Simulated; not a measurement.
Series AlH2X: PBE-D4/def2-TZVP single points on relaxed structures, gas phase. Binding counts from free atoms in the multiplicity of their measured ground term, without zero-point energy. A dash marks a value that wasn't run or was left out as unsound. The structures are stationary points that may keep the symmetry of their start. Remarks come from the PBE and PBE0 runs and from stability tests at other levels; not every state was tested. HOMO above LUMO (over both spins in singlets and doublets, within one spin in higher multiplets; at PBE or PBE0), or a gap under 0.15 eV within one spin, warns that the state may not be the lowest or that an electron is smeared out.

Question: Estimate the order by vertical triplet (eV), lowest first.
A. AlH2(OiPr) (C3H9AlO) (singlet)
B. AlH2(vinyl) (C2H5Al) (singlet)
C. AlH2(iPr) (C3H9Al) (singlet)
D. AlH2(SMe) (CH5AlS) (singlet)
E. AlH2(OEt) (C2H7AlO) (singlet)

Answer: C (3.87), B (4.01), D (4.27), E (4.41), A (4.57).

In full:

| species | atoms | state | geometry | HOMO (eV) | LUMO (eV) | gap (eV) | vertical IE (eV) | vertical triplet (eV) | binding per atom (eV) | point group (within 0.1 Å) | remarks |
| --- | --- | --- | --- | --- | --- | --- | --- | --- | --- | --- | --- |
| AlH2(SMe) (CH5AlS) | 8 | singlet | r2SCAN-D4/def2-TZVP | -6.09 | -2.01 | 4.09 | 9.35 | 4.27 | 3.27 | – | gap within one spin near zero at PBE or PBE0 (+1 doublet), gap within one spin near zero at PBE or PBE0 (triplet) |
| AlH2(vinyl) (C2H5Al) | 8 | singlet | PBE0-D4/def2-TZVP | -6.80 | -2.49 | 4.31 | – | 4.01 | 3.63 | Cs | gap within one spin near zero at PBE or PBE0 (+1 doublet), HOMO above LUMO (+1 doublet) |
| AlH2Et (C2H7Al) | 10 | singlet | PBE0-D4/def2-TZVP | -6.28 | -2.12 | 4.16 | 9.44 | – | 3.51 | – | gap within one spin near zero at PBE or PBE0 (+1 doublet), gap within one spin near zero at PBE or PBE0 (triplet), HOMO above LUMO (triplet) |
| AlH2(CH2SiH3) (CH7AlSi) | 10 | singlet | r2SCAN-D4/def2-TZVP | -6.87 | -2.25 | 4.62 | – | – | 3.13 | – | gap within one spin near zero at PBE or PBE0 (+1 doublet), HOMO above LUMO (+1 doublet), gap within one spin near zero at PBE or PBE0 (triplet), HOMO above LUMO (triplet) |
| AlH2(OEt) (C2H7AlO) | 11 | singlet | PBE-D4/def2-SVP | -6.13 | -1.68 | 4.45 | 9.17 | 4.41 | 3.74 | – | – |
| AlH2(NMe2) (C2H8AlN) | 12 | singlet | PBE0-D4/def2-SVP | -5.27 | -1.52 | 3.74 | 8.41 | 3.99 | 3.63 | C2v | gap within one spin near zero at PBE or PBE0 (triplet) |
| AlH2(iPr) (C3H9Al) | 13 | singlet | r2SCAN-D4/def2-SVP | -5.99 | -2.15 | 3.84 | 8.98 | 3.87 | 3.70 | – | gap within one spin near zero at PBE or PBE0 (triplet) |
| AlH2(nPr) (C3H9Al) | 13 | singlet | r2SCAN-D4/def2-SVP | -6.32 | -2.13 | 4.19 | 9.32 | – | 3.70 | – | gap within one spin near zero at PBE or PBE0 (+1 doublet), gap within one spin near zero at PBE or PBE0 (triplet), HOMO above LUMO (triplet) |
| AlH2(OiPr) (C3H9AlO) | 14 | singlet | r2SCAN-D4/def2-SVP | -6.35 | -1.70 | 4.64 | 9.29 | 4.57 | 3.88 | Cs | – |

The gap (eV) runs from 3.74 (AlH2(NMe2)) to 4.64 (AlH2(OiPr)). The vertical IE (eV) runs from 8.41 (AlH2(NMe2)) to 9.44 (AlH2Et). The vertical triplet (eV) runs from 3.87 (AlH2(iPr)) to 4.57 (AlH2(OiPr)).

Wall-clock times, where recorded: PBE0-D4/def2-TZVP single point (9 runs, 8 to 14 atoms), 0.9 to 3.5 s each on 2 to 4 threads; PBE-D4/def2-TZVP single point (22 runs, 8 to 14 atoms), 0.75 to 6.5 s each on 2 to 4 threads; PBE-D4/def2-SVP relaxation (11 atoms), 6 s on 2 threads; r2SCAN-D4/def2-SVP relaxation (3 runs, 13 to 14 atoms), 7 to 43 s each on 2 to 4 threads; PBE0-D4/def2-TZVP relaxation (2 runs, 8 to 10 atoms), 3.4 to 15 s each on 4 threads; r2SCAN-D4/def2-TZVP relaxation (2 runs, 8 to 10 atoms), 7.5 to 23 s each on 4 threads; PBE0-D4/def2-SVP relaxation (12 atoms), 21 s on 4 threads. They ran on various AMD EPYC, Arm Neoverse and Intel Xeon processors. Launch command of the longest: `dft run in.yaml --threads 2 --pin off --events-out ev --progress --plain --max-ram 22528MiB --backend cpu`. The times give a sense of scale, and aren't a controlled comparison. The hosts were shared, and the program was a development build.
